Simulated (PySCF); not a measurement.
PySCF was given this input:
```python
from pyscf import gto, scf

mol = gto.Mole()
mol.atom = '''
    C     0.046773    0.704712   -0.204543
    C     1.515152    0.668228   -0.062843
    Cl   -0.860444   -0.685773    0.147169
    H    -0.450456    1.441492   -0.808442
    H     1.902369    1.683393    0.001158
    H     1.804676    0.114343    0.829105
    H     2.289956   -0.110913   -1.433303
'''
mol.basis = 'sto-3g'
mol.charge = 0
mol.spin = 1
mol.verbose = 4
mol.build()

mf = scf.UHF(mol)
mf.kernel()
```

**Question.** Predict the total energy from PySCF with HF/STO-3G.

**Answer.** -531.5461 Eh

**Question.** Estimate the dipole moment that HF/STO-3G returns for this input.

**Answer.** 1.94 D

The geometry is not relaxed: one C–H bond of the CH₃CHCl radical (to the last H) is stretched to 1.6 times its length. The values belong to the UHF state on which the SCF converged, which is strongly spin-contaminated (⟨S²⟩ = 1.18, against 0.75 for a pure doublet) and isn't shown to be the lowest.
